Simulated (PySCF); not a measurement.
**Lr+ (lawrencium, charge +1) across methods**

[Rn] 5f13 6d1 7s2, one real determinant (an excited configuration). All numbers are calculated (PySCF 2.14, scalar relativity by spin-free X2C-1e, in cc-pVDZ-X2C (9s8p6d4f1g, 100 functions)).

```
method   E (hartree)  mean ε 7s α (eV)  mean ε 7s β (eV)  mean ε 6d α (eV)  Σ⟨r²⟩ (bohr²)   ⟨S²⟩
   LDA     -37512.37           -12.695           -12.250           -10.331          72.39  2.000
   PBE     -37534.31           -12.425           -11.932           -10.272          72.67  2.001
   UHF  -37521.59929           -14.621           -13.623           -13.987          73.76  2.003
  PBE0     -37532.77           -13.105           -12.578           -11.422          72.65  2.001
r2SCAN     -37532.31           -12.487           -11.961           -10.757          72.73  2.002
```

⟨L²⟩ = 18.05 against 30 for a pure H term, so this real determinant mixes terms. Spin-orbit coupling, absent here, splits the open shell strongly.
